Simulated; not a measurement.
FeC₄⁺, 5 atoms. Hardware: 4 threads of Intel Xeon on a shared host.

Correlated methods freeze 9 core orbitals; core or outer-core shells of Fe are correlated, in sets that lack core-valence functions.

Question: How many basis functions does each of these runs have, and roughly what does it cost? revPBE-D4/def2-TZVP, charge 1 doublet, energy, from earlier orbitals; PBE-D4/def2-TZVP, charge 1 doublet, energy and forces, from earlier orbitals; PBE-D4/def2-SVP, charge 1 doublet, relaxation, 12 steps; PBE0-D4/def2-SVP, charge 1 doublet, energy, from earlier orbitals; PBE0-D4/def2-TZVP, charge 1 doublet, energy, from earlier orbitals; PBE-D4/def2-SVP, charge 1 doublet, energy with a search over starts; r2SCAN-D4/def2-TZVP, charge 1 doublet, energy, from earlier orbitals; PBE-QIDH/def2-TZVP, charge 1 doublet, energy, from earlier orbitals; MP2/def2-TZVP, charge 1 doublet, energy, from earlier orbitals; PBE-D4/def2-SVP, charge 1 doublet, energy, from earlier orbitals; ωB97X-V/def2-TZVP, charge 1 doublet, energy, from earlier orbitals.

Answer: Other jobs shared the machine, so times can vary by a factor of up to 3. A dash marks memory too small to be measured apart from the calling script's.

```csv
run,functions,fitting or Cholesky vectors,wall time,peak host memory (GiB)
"PBE-D4/def2-SVP, charge 1 doublet, energy, from earlier orbitals",87,1012,5.5 s,–
"PBE0-D4/def2-SVP, charge 1 doublet, energy, from earlier orbitals",87,923,9.1 s,–
"revPBE-D4/def2-TZVP, charge 1 doublet, energy, from earlier orbitals",169,1156,11 s,–
"PBE-D4/def2-TZVP, charge 1 doublet, energy and forces, from earlier orbitals",169,1156,14 s,–
"MP2/def2-TZVP, charge 1 doublet, energy, from earlier orbitals",169,1239,16 s,–
"r2SCAN-D4/def2-TZVP, charge 1 doublet, energy, from earlier orbitals",169,1156,23 s,–
"PBE0-D4/def2-TZVP, charge 1 doublet, energy, from earlier orbitals",169,1251,24 s,0.72
"PBE-D4/def2-SVP, charge 1 doublet, energy with a search over starts",87,1012,31 s,–
"PBE-D4/def2-SVP, charge 1 doublet, relaxation, 12 steps",87,1012,38 s,–
"PBE-QIDH/def2-TZVP, charge 1 doublet, energy, from earlier orbitals",169,1239,41 s,0.56
"ωB97X-V/def2-TZVP, charge 1 doublet, energy, from earlier orbitals",169,1211,49 s,0.9
```
